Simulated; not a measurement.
Harmonic frequencies (cm⁻¹) at PBE0-D4/def2-TZVP from the program: 62, 125, 273, 368, 450, 559, 582, 684, 986, 1055, 1106, 1148, 1177, 1208, 1304, 1334, 1384, 1433, 1457, 1523, 3061, 3119, 3146, 3810.

Each molecule was computed in one conformer, which needn't be the lowest.

Q: Which molecule is it?
A. `C[SiH](Cl)[Al]([F])[Cl]`
B. `OC(F)OCF`
C. `OC(O)(F)CF`
D. `[BH2][SnH2][CH3]`

A: B.

Wall times of runs on species here: PBE0-D4/def2-TZVP vibrational analysis (4 runs), 2 to 3.6 min each. They ran on 2 to 4 threads of Arm Neoverse V1 or Arm Neoverse V2 (where recorded). Some shared hosts; development build.
